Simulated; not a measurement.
The numbers below are computed, except where a source is named.
Species: No9+. Configuration: [Rn] 5f7.

Code: a radial shooting solver on a logarithmic mesh with Libxc functionals. Model: non-relativistic Kohn-Sham, PBE, spin-polarised, spherical densities, point nucleus; open shells are filled with parallel spins first (spin-orbit coupling, left out, can overturn this in heavy ions); relativity is left out, which matters for an element this heavy.

Energy parts (Ry):
part                        energy
total                  -65539.3685
kinetic                 65528.1786
electron-nucleus      -154433.3306
Hartree                 24385.2491
exchange-correlation    -1019.4657

Orbitals (lengths in bohr, moments of r in powers of bohr; r(max) is where P^2 peaks; r(90%) holds 90 % of the orbital's charge):
orbital,occ.,eigenvalue (Ry),r(90%),r(max),<r^4>
1s up,1,-9160.063,0.0263,0.009840,2.161e-07
1s down,1,-9160.063,0.0263,0.009840,2.161e-07
2s up,1,-1632.128,0.0945,0.05309,0.00003325
2s down,1,-1632.115,0.0945,0.05309,0.00003325
2p up,3,-1584.972,0.0838,0.04103,0.00002049
2p down,3,-1584.965,0.0838,0.04103,0.00002048
3s up,1,-434.2932,0.222,0.1426,0.001035
3s down,1,-434.1453,0.222,0.1426,0.001035
3p up,3,-410.6986,0.214,0.1333,0.0008879
3p down,3,-410.5621,0.214,0.1333,0.0008878
3d up,5,-366.6000,0.191,0.1034,0.0005542
3d down,5,-366.4985,0.191,0.1034,0.0005539
4s up,1,-124.0996,0.453,0.3066,0.01850
4s down,1,-124.0437,0.453,0.3067,0.01846
4p up,3,-112.8041,0.455,0.3024,0.01860
4p down,3,-112.7446,0.455,0.3025,0.01855
4d up,5,-91.64068,0.455,0.2886,0.01826
4d down,5,-91.56999,0.455,0.2886,0.01821
4f up,7,-62.03481,0.442,0.2397,0.01605
4f down,7,-61.92308,0.442,0.2399,0.01598
5s up,1,-36.48524,0.890,0.6115,0.2793
5s down,1,-36.05240,0.889,0.6104,0.2781
5p up,3,-31.76390,0.923,0.6242,0.3205
5p down,3,-31.32373,0.922,0.6230,0.3197
5d up,5,-23.28836,1.00,0.6529,0.4436
5d down,5,-22.83919,1.01,0.6514,0.4457
5f up,7,-12.78560,1.23,0.7205,0.9733
5f down,0,-12.35443,1.24,0.7194,1.020
6s up,1,-12.69843,1.77,1.216,4.333
6s down,1,-12.49455,1.78,1.226,4.511
6p up,3,-11.03590,1.89,1.285,5.624
6p down,3,-10.86681,1.91,1.297,5.868

The highest occupied level is 6p down at -147.85 eV. The configuration is held as typed, so some empty levels lie below it. Spin moment in Bohr magnetons: 7.

Cost: the calculation behind this took 0.23 s on one thread (processor not recorded).
